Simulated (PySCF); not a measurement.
# Static response to an electric field

C5H7NSSi.
SMILES with atom numbers: `[CH3:1][S:2][SiH2:3][CH2:4][C:5]#[C:6][C:7]#[N:8]` (hydrogens: H9, H10, H11 on C1; H12, H13 on Si3; H14, H15 on C4)

Cartesian coordinates in Å at the GFN2-xTB level; atoms count from 1:
```
atom  x, y, z in Å
C1    -3.368    0.136    0.907
S2    -2.380   -0.280   -0.559
Si3   -0.423    0.116    0.213
C4     0.752   -0.283   -1.238
C5     2.107   -0.059   -0.855
C6     3.240    0.146   -0.488
C7     4.524    0.367   -0.098
N8     5.608    0.556    0.237
H9    -3.209    1.177    1.170
H10   -4.408   -0.026    0.643
H11   -3.089   -0.512    1.732
H12   -0.329    1.522    0.601
H13   -0.166   -0.756    1.357
H14    0.509    0.344   -2.099
H15    0.628   -1.324   -1.545
```

Level: PBE0/def2-SVPD (PySCF), static field, nuclei fixed, core orbitals frozen in the response. The polarisability tensor in these axes (au):

```
x   186.41  10.09   6.92
y    10.09  80.08   4.64
z     6.92   4.64  90.25
```

Question: What are the eigenvalues, a third of the trace, and Δα (Δα² = ½Σ(αi − αj)² over the three pairs)?

Answer: Principal values 77.81, 91.02 and 187.91 au; mean 118.91 au = 17.62 Å³ = 19.61 × 10⁻⁴⁰ C²·m²/J; Δα = 104.12 au (88 % of the mean).

Question: What is the dipole moment, and where does it point?

Answer: (-5.42, -0.41, -0.06) D, 5.44 D in size, pointing from the negative to the positive side. Measured along this direction, the outermost atoms are N8 at the negative end and H10 at the positive end.

Question: Find the Langevin capture rate constant for NO+ (29.998 u) meeting this molecule (141.007 u), k = 2.342 × 10⁻⁹ cm³/s × √(α in Å³ / reduced mass in u).

Answer: The reduced mass is 24.74 u, so k = 1.98 × 10⁻⁹ cm³/s. The formula leaves out the permanent dipole, which adds to the capture rate.

Question: What are the principal values of the traceless quadrupole moment, Θ = ½Σq(3rr − r²1), about the centre of nuclear charge?

Answer: -31.16, 11.36, 19.80 D·Å. The values depend on the origin, since the dipole doesn't vanish. The electronic extent ⟨r²⟩ about the same centre is 2568 bohr², a root-mean-square distance of 3.12 Å for the 74 electrons.

Question: What depolarisation ratio follows for Rayleigh scattering of linearly polarised light, taking the static tensor?

Answer: ρ = 3Δα²/(45ᾱ² + 4Δα²) = 32525.2/(636330 + 43366.9) = 0.0479.

Question: In TDDFT the mean static polarisability is Σ f/ω² over all singlet excitations (ω in hartree). How much of it do the 8 lowest give? Their energies (eV) and oscillator strengths: 5.04, 0.0000; 5.22, 0.0016; 5.28, 0.0088; 5.38, 0.0006; 5.42, 0.0002; 5.48, 0.0340; 6.18, 0.0166; 6.57, 0.0003.

Answer: They add up to 1.46 au, 1.2 % of the 118.91 au; the largest single term is 0.84 au, from the state at 5.48 eV. Terms in order: 0.00, 0.04, 0.23, 0.02, 0.01, 0.84, 0.32, 0.01 au. Higher excitations give the rest. The strengths listed sum to 0.062.

Question: What would n − 1 = 2πNα be for an ideal gas of these molecules at 298.15 K and 1 atm, electronic part alone?

Answer: N = p/kT = 2.4615 × 10¹⁹ cm⁻³, so n − 1 = 2π × N × 17.62 × 10⁻²⁴ cm³ = 2725 × 10⁻⁶ at long wavelengths, for an ideal gas.

One conformer (not necessarily the lowest) at the GFN2-xTB geometry, without solvent, vibrations or thermal averaging.

Run time: the TDDFT PBE0/def2-SVPD run behind this (15 atoms in its input) took 91 s (wall time) on one thread of Arm Neoverse N1, with a peak memory of 0.91 GiB. The host was shared, so the time is rough.
